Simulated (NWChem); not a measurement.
```json
[
 {"": "A", "SMILES": "[I][HfH2][I]", "formula": "HfH2I2", "geometry optimised at": "PBE0/def2-SVP"},
 {"": "B", "SMILES": "[I][ZrH2][I]", "formula": "ZrH2I2", "geometry optimised at": "PBE0/def2-SVP"},
 {"": "C", "SMILES": "[SH][TiH]([SH])[SH]", "formula": "TiH4S3", "geometry optimised at": "PBE0/def2-SVP"},
 {"": "D", "SMILES": "ICI", "formula": "CH2I2", "geometry optimised at": "PBE0/def2-SVP"}
]
```

### Question
Rank by static isotropic polarisability, lowest first, as NWChem gives it at CAM-B3LYP/def2-SVPD; def2 core potentials past Kr. Flexible species stand in one conformer each, which need not be the lowest.

### Answer
D (83.7 bohr³), C (107.6 bohr³), A (115.3 bohr³), B (118.5 bohr³)
